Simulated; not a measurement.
The gradient vanishes at this geometry of SnI4 (point group Td).

```xyz
5

I     -1.6110    -0.6049    -2.0882
Sn     0.0000     0.0000     0.0000
I      0.5938     2.6393    -0.0538
I      2.2829    -1.4421    -0.1749
I     -1.2657    -0.5925     2.3170
```
Charge 0, spin multiplicity 1.

Minimum or saddle, according to B3LYP (VWN5)/def2-TZVP with def2 ECPs, unrestricted?

Minimum. Modes (cm⁻¹): 42, 42, 62, 62, 62, 142, 208, 208, 208. No other multiplicity that converged ends lower. At this point <S²> = 0.00. Spin–orbit coupling is left out, which matters for heavy atoms.
